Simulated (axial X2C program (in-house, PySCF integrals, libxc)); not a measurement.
What spin–orbit coupling does to SgH

Calculated with an axial X2C code built on PySCF integrals. Spin-free means the one-electron spin-free X2C Hamiltonian; two-component (2c) means X2C with spin–orbit coupling and atomic mean-field two-electron Coulomb and Gaunt terms, so the difference of the two also holds small scalar two-electron terms. Basis: Sg dyall-cv3z [15s16p12d9f4g], H dyall-v3z [6s2p1d] (cores contracted in-house); Gaussian nuclei, density fitting, unrestricted open shells. Masses: Sg 269 u (mass number), H 1.008 u.

Spin-free state: M_S = 5/2, Λ = 0 (beyond evenly filled blocks: σα, π+α, π-α, δ+α, δ-α); fragments Sg + H.

| level | Re (Å) | ωe (cm⁻¹) | De (eV) | μ (D) |
| --- | --- | --- | --- | --- |
| PBE0 | 1.751 | 1958.7 | 2.482 | -1.56 |
| LDA | 1.747 | 1944.8 | 2.722 | -1.25 |

Dipoles are positive if H is the positive end.

Two-component determinant lowest at the distance of the search:

Ω = 1/2 (⟨Sz⟩ = -1.20, ⟨Lz⟩ = 1.70 at PBE0); fragments Sg + H.

```json
{"level": "PBE0", "Re (Å)": "1.731", "ωe (cm⁻¹)": "1960.4", "De (eV)": "2.600", "μ (D)": "-0.95"}
{"level": "LDA", "Re (Å)": "1.729", "ωe (cm⁻¹)": "1941.1", "De (eV)": "2.800", "μ (D)": "-0.86"}
```

(1) From the two tables, how do the constants change at the PBE0 level (2c against spin-free)?

One determinant describes the state; a PBE0 search over occupations chose it and may have missed a lower one. De is counted from the lowest determinant-based energies of the atoms at the same level, without counterpoise correction. Density functionals use the spin component along the axis (collinear). PBE0 can misorder states that lie within some tenths of an eV, so this need not be the ground state of the molecule. The nearest other spin-free determinant of the search, M_S = 3/2, Λ = 2, lies 0.12 eV up at the distance of the search. The functionals have no current-density term, which raises determinants with orbital currents, atoms included. With several unpaired electrons one determinant need not be a pure state.

Results:

(1) At the PBE0 level Re goes down by 0.020 Å and ωe rises by 1.7 cm⁻¹; De changes by 0.118 eV. The two determinants differ in configuration, so these shifts compare two states and are not the spin–orbit effect on one state.

Run times: 4 timed runs behind this (inputs of 2 atoms) needed 4.2 to 22 s of wall time each, on one thread of Arm Neoverse V2. The hosts were shared with other jobs.
